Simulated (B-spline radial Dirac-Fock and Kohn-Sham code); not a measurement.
These are calculated numbers from a radial B-spline solver; the model is Dirac-Fock (average of configuration) total-energy differences with a finite nucleus, the Breit interaction including its frequency dependence, and self-energy and vacuum-polarisation corrections. Two-hole levels are in intermediate coupling, intensities from independent-particle Coulomb rates.

Question: These computed lines form the K-LL Auger spectrum of a free neutral atom. Which element, and how are the lines assigned?

```
kinetic energy (eV)  relative intensity
           127406.6                  57
           128440.1                 100
           128515.3                  25
           129264.7                   5
           143065.9                  14
           143223.5                   7
           144104.1                  38
           158774.3                   7
```

Answer: Og ([Rn] 5f14 6d10 7s2 7p6). From low to high energy: K-L1L1 ¹S0, K-L1L2 ³P1, K-L1L2 ³P0, K-L2L2 ³P0, K-L1L3 ¹P1, K-L1L3 ³P2, K-L2L3 ¹D2, K-L3L3 ³P2. The labels give the leading jj configuration and the leading LS term by weight; in heavy atoms the literature often keeps the label of the LS limit instead.
